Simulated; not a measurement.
A geometry optimisation was started from the structure below. Bi(CH3)2, start shape: bent 120.

```xyz
9

Bi     0.0000     0.0000    -1.0805
C      1.8691     0.0000    -0.0014
H      1.6705     0.0000     1.0704
H      2.4411    -0.8898    -0.2644
H      2.4411     0.8898    -0.2644
C     -1.8691     0.0000    -0.0014
H     -2.6980     0.0000    -0.7093
H     -1.9274    -0.8898     0.6255
H     -1.9274     0.8898     0.6255
```
Charge 0, spin multiplicity 2.

**Question.** What does the optimisation end at, by PBE0-D3(BJ)/def2-TZVP with def2 ECPs, unrestricted?

**Answer.** After 8 energy evaluations the energy has fallen by 13.5 kcal/mol and the intended bonds are there, in a shape that is bent, 93°. The end point (Cs): first-order saddle, 86i cm⁻¹. The lowest imaginary mode moves mainly H4, H5, H3. The symmetry of the start probably held the run here.
Followed downhill from there, the structure relaxes by a further 0.47 kcal/mol and now the bonds are those of the previous point, in a shape that is bent, 92° (now against before: another conformation, C–Bi–C–H torsions 60/180° against 0/60/120/180°). The end point (C2v): minimum.

Final geometry:
Bond lengths (Å): Bi1–C2 2.257, Bi1–C6 2.257, C2–H3 1.090, C2–H4 1.090, C2–H5 1.090, C6–H7 1.089, C6–H8 1.090, C6–H9 1.090; angles (°): C2–Bi1–C6 92.1, Bi1–C2–H3 109.1, Bi1–C2–H4 109.1, Bi1–C2–H5 109.7, H3–C2–H4 109.4, H3–C2–H5 109.7, H4–C2–H5 109.7, Bi1–C6–H7 109.7, Bi1–C6–H8 109.1, Bi1–C6–H9 109.1, H7–C6–H8 109.7, H7–C6–H9 109.7, H8–C6–H9 109.4.

At the end point <S²> = 0.75. Spin–orbit coupling is left out, which matters for heavy atoms. Bonds are judged by distance (1.2 times the sum of covalent radii, 1.32 for bridging hydrogen, 1.5 where pieces are held stiffly; atoms across a flat four-ring of two O, N, S or halogen bridges, and doubly bridged s-block atoms, are not joined).
